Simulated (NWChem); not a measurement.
```csv
,SMILES,formula,geometry optimised at
A,[InH]([OH])[O]C,CH5InO2,PBE-D3(BJ)/def2-SVP
B,[NH2][Mg][NH2],MgN2H4,PBE0/def2-SVP
C,[O+]#[C-]->[Ag][SH],CHAgOS,PBE-D3(BJ)/def2-SVP
D,[F][Ba][Cl],BaClF,PBE0/def2-SVP
```

**Question.** Rank by vertical ionisation energy (ΔSCF), lowest first, as NWChem gives it at r2SCAN/def2-SVP; def2 core potentials past Kr. Flexible species stand in one conformer each, which need not be the lowest.

**Answer.** B (7.81 eV), C (8.50 eV), A (9.06 eV), D (9.39 eV)
